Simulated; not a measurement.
Results of a calculation; reference values are marked as such.
Species: neutral iron. Configuration: [Ne] 3s2 3p4 3d8 4s2 (not the ground configuration). Code: a radial shooting solver on a logarithmic mesh with Libxc functionals. Model: Dirac Kohn-Sham, LDA (Slater exchange, Perdew-Wang correlation), spin-unpolarised, spherical densities, finite nucleus; open shells are shared between the two j in proportion to 2j + 1; Fermi nuclear charge, rms radius 3.7377 fm.

Spin-orbit splittings of the eigenvalues, e(l+1/2) - e(l-1/2), with zeta = 2 splitting/(2l+1) and mean radii in bohr:

[
 {"shell": "2p", "occ.": "6", "splitting (eV)": "12.51", "zeta (eV)": "8.342", "<r> j=l-1/2": "0.2333", "<r> j=l+1/2": "0.2363"},
 {"shell": "3p", "occ.": "4", "splitting (eV)": "1.574", "zeta (eV)": "1.049", "<r> j=l-1/2": "0.8466", "<r> j=l+1/2": "0.8560"},
 {"shell": "3d", "occ.": "8", "splitting (eV)": "0.1613", "zeta (eV)": "0.06452", "<r> j=l-1/2": "1.092", "<r> j=l+1/2": "1.098"},
 {"shell": "4p", "occ.": "0", "splitting (eV)": "0.04974", "zeta (eV)": "0.03316", "<r> j=l-1/2": "4.241", "<r> j=l+1/2": "4.296"}
]

Time and hardware: the run behind this took 0.15 s (wall time) on one thread of Arm Neoverse N1. The host was shared with other jobs.
